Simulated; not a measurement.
Consider the ligand exchange at a Ga–C bond: `O/[C]([GaH2])=C/[SiH3]` + `PS` → `S[PH][GaH2]` + `O/C=C/[SiH3]`.

Isolated molecules relaxed with PBE0-D4/def2-TZVP; ΔE leaves out vibrations. CCSD(T)/CBS is the MP2 limit (def2-TZVPP, def2-QZVPP) plus CCSD(T) − MP2 in def2-TZVPP, frozen cores. This one scheme is used for every species. Double bonds are as drawn, so ΔE can hold a change between cis and trans. Functionals use def2-TZVPP. For Ga outer-core shells are correlated without core-valence functions, which leaves a few kJ/mol of doubt a bond. Scalar relativity is left out up to krypton. Each species was taken in one conformer, which may not be the lowest. Close contacts that the SMILES don't draw, and that count in the energies: Ga···S 2.53 Å in `S[PH][GaH2]`.

CCSD(T)/CBS gives -81.4 kJ/mol.

Task: Another level gave -90.0 kJ/mol. Which?
A. LC-ωPBE/def2-TZVPP
B. r2SCAN0-D4/def2-TZVPP
C. RPA@PBE/def2-TZVPP
D. HF/def2-TZVPP

Result: B. r2SCAN0-D4 -90.0, RPA@PBE/def2-TZVPP -77.2, LC-ωPBE -81.2, HF/def2-TZVPP -70.5 kJ/mol.

Largest T1 diagnostic among the species: 0.014.

In def2-TZVPP, CCSD(T) changes the Hartree–Fock value by −11.1 kJ/mol (the triples alone add −2.7 kJ/mol) and MP2 changes it by −13.9 kJ/mol. Leaving LDA and LC-ωPBE aside and taking each functional with its dispersion term where it has one, the values, not all of them listed here, spread over 16.5 kJ/mol, from r2SCAN0-D4 to CAM-B3LYP-D4. LDA lies −6.3 kJ/mol from PBE without D4. At CCSD(T), def2-SVP lies −5.8 kJ/mol from the extrapolated value and def2-TZVPP −0.2 kJ/mol.

CCSD(T)/CBS has its own doubt, a few kJ/mol and more with outer-core shells, so smaller differences from it don't rank the levels.

Wall-clock times of runs on species here (5 to 12 atoms): LC-wPBE/def2-TZVPP single point (4 runs), 1.1 to 2.8 s each on 2 to 4 threads; CAM-B3LYP-D4/def2-TZVPP single point (4 runs), 1.2 to 3.9 s each on 2 to 4 threads; PBE0-D4/def2-TZVP relaxation (4 runs), 6 to 52 s each on 2 to 4 threads; CCSD(T)/def2-QZVPP single point, 47 s on 2 threads. They ran on various AMD EPYC, Arm Neoverse and Intel Xeon processors. The hosts were shared, and the program was a development build.
